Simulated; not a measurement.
C3H5AlO, SMILES `O=[C]1C[CH2][AlH]1`. The species carries charge 0 and has multiplicity 1.

Cartesian coordinates in Å:
```
O 2.072 -1.189 -0.906
C 1.135 -0.732 -0.322
C 0.080 0.246 -0.914
C -0.871 0.596 0.248
Al 0.113 -0.621 1.451
H 0.604 1.109 -1.339
H -0.419 -0.268 -1.743
H -0.838 1.652 0.525
H -1.916 0.354 0.045
H 0.040 -1.146 2.955
```

(1) What are the harmonic wavenumbers in cm⁻¹ at PBE0-D4/def2-TZVP (finite differences of forces, unscaled)? (Best estimate.)

Answers

(1) Computed: 12i, 268, 339, 353, 472, 520, 564, 596, 681, 764, 906, 972, 983, 1067, 1211, 1220, 1406, 1435, 1813, 1893, 3041, 3083, 3095, 3130.

Wall-clock time of a run on this molecule: PBE0-D4/def2-TZVP vibrational analysis, 4 min. It ran on 2 threads of Intel Xeon Platinum 8259CL. Shared host; development build.
